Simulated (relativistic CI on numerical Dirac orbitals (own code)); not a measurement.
One change at a time: Fm LXXVIII

Base calculation: Dirac-Coulomb-Breit CI, separate exchange-only KLI orbitals for each configuration, a model potential for QED, unscaled Slater integrals.

Configurations in the expansion (outside the closed core [Ne]): 3s2.3p6.3d5, 3s2.3p5.3d6, 3s2.3p4.3d7, 3s.3p6.3d6, 3p6.3d7, 3s.3p5.3d7, 3s2.3p6.3d4.4s, 3s2.3p6.3d4.4p, 3s2.3p4.3d6.4s, 3s2.3p6.3d4.4d, 3s2.3p5.3d5.4s, 3s2.3p4.3d6.4p, 3s2.3p6.3d4.4f, 3s2.3p5.3d5.4p, 3s.3p5.3d6.4s, 3s2.3p6.3d3.4s2, 3s.3p5.3d6.4p, 3s2.3p6.3d3.4s.4p, 3s.3p6.3d5.4s, 3s2.3p5.3d4.4s2. Levels of other configurations are missing.

The lowest level and the first level of each name with at least 55 % of one term (blank where a level has no safe partner in the second run):

```csv
Level,Base (eV),Shift (eV)
3s2.3p6.3d5 2D_5/2,0.00,0.00
3s2.3p6.3d5 2D_3/2,344.91,+3.91
3s2.3p6.3d5 4G_9/2,579.95,+14.58
3s2.3p6.3d5 2I_13/2,581.86,+20.01
3s2.3p6.3d5 4D_1/2,590.82,+9.23
3s2.3p6.3d5 2G_7/2,602.47,+14.46
3s2.3p6.3d5 4F_5/2,607.79,+10.02
3s2.3p6.3d5 2P_3/2,654.08,+9.42
3s2.3p5.3d6 4H°_13/2,1041.15,+20.55
3s2.3p5.3d6 4I°_15/2,1051.48,+23.45
```

At this charge energies of transitions that change n are usually good to better than 1 %, and those within a shell (Δn = 0) to a few per cent.

**Question.** One thing was changed in a second run, which moved the levels as shown. Which?
A. valence Slater integrals scaled by 0.9
B. Breit term removed
C. configuration mixing switched off
D. QED terms removed

**Answer.** B. Breit term removed. The Breit term mainly narrows fine-structure intervals, so removing it widens them.

LS names give the leading component of a level, which can be under half, so a name can repeat, a term be missing and a line seem to break the LS rules.

Run times: of two timed runs behind this, the shorter took 15 s of wall time and the longer 17 s, on one thread (processor not recorded).
